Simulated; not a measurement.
U5+, configuration [Rn] 5f1. Method: scalar-relativistic Kohn-Sham, r2SCAN, spin-unpolarised, spherical densities, finite nucleus; meta-GGA in the generalised Kohn-Sham scheme; Fermi nuclear charge, rms radius 5.8571 fm; computed with a radial shooting solver on a logarithmic mesh with Libxc functionals.

Normalised radial functions P(r) = r R(r), r in bohr:

r              5s       6s       6p
0.001755   0.2043   0.0959   0.0058
0.002341   0.2354   0.1105   0.0091
0.003122   0.2639   0.1238   0.0143
0.004197   0.2846   0.1336   0.0225
0.005598   0.2879   0.1350   0.0345
0.007466   0.2630   0.1233   0.0520
0.01004    0.1946   0.0912   0.0770
0.01339    0.0763   0.0356   0.1081
0.018     -0.0958  -0.0452   0.1437
0.02401   -0.2821  -0.1326   0.1721
0.03202   -0.4171  -0.1957   0.1760
0.04305   -0.3954  -0.1846   0.1290
0.05742   -0.1390  -0.0632   0.0176
0.07659    0.2884   0.1377  -0.1355
0.103      0.6044   0.2827  -0.2431
0.1373     0.4095   0.1829  -0.1753
0.1846    -0.3189  -0.1642   0.0927
0.2463    -0.8651  -0.3985   0.3311
0.3285    -0.4725  -0.1575   0.2351
0.4416     0.6977   0.4011  -0.2113
0.589      1.4643   0.5477  -0.5145
0.7919     1.2378  -0.0500  -0.2314
1.056      0.5726  -0.7992   0.4424
1.409      0.1463  -1.0130   0.9045
1.894      0.0180  -0.6621   0.8196
2.526      0.0010  -0.2478   0.4276
3.369      0.0000  -0.0479   0.1244
4.53       0.0000  -0.0037   0.0168

5s: eigenvalue -370.88 eV, 4 radial nodes at r = 0.0154, 0.0635, 0.164, 0.373 bohr, <r> = 0.668 bohr, 90 % of the charge inside 0.942 bohr. 6s: eigenvalue -99.885 eV, 5 radial nodes at r = 0.0154, 0.0633, 0.163, 0.358, 0.778 bohr, <r> = 1.43 bohr, 90 % of the charge inside 2.01 bohr. 6p: eigenvalue -72.289 eV, 4 radial nodes at r = 0.0595, 0.169, 0.389, 0.880 bohr, <r> = 1.68 bohr, 90 % of the charge inside 2.37 bohr.

The calculation behind this took 0.14 s (wall time) on one thread (processor not recorded).
